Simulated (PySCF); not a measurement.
**Rn⁶⁹⁺: ionisation energy**

Rn⁶⁹⁺ [Ne] 3s2 3p5 (2P) → Rn⁷⁰⁺ [Ne] 3s2 3p4 (3P), as a difference of total energies. Computed with PySCF 2.14 in an even-tempered Gaussian basis (16 s from 21 bohr⁻², ratio 2.5; 10 p from 28 bohr⁻², ratio 2.5; 4 d from 110 bohr⁻², ratio 2.7; 4 f from 170 bohr⁻², ratio 2.7), with the non-relativistic Hamiltonian (point nucleus). Correlated levels: outer shells: 1s2 frozen; virtual orbitals above 40 to 60 times the deepest correlated orbital energy dropped. The calculations carry no spin-orbit coupling.

| method | ionisation energy (eV) |
| --- | --- |
| UHF | 8217.7 |
| MP2 (outer shells) | 8218.7 |
| SCS-MP2 (outer shells) | 8218.5 |
| CCSD (outer shells) | 8218.6 |
| CCSD(T) (outer shells) | 8218.6 |

Spin-orbit coupling is strong in these open shells (close to jj coupling). The scalar numbers leave it out and a first-order estimate fails, so it can dominate the gap to the real levels.

The gap to the reference is mostly relativistic.

For comparison: 8410 ± 50 eV (theoretical estimate listed by NIST; NIST Atomic Spectra Database, ionization energies).
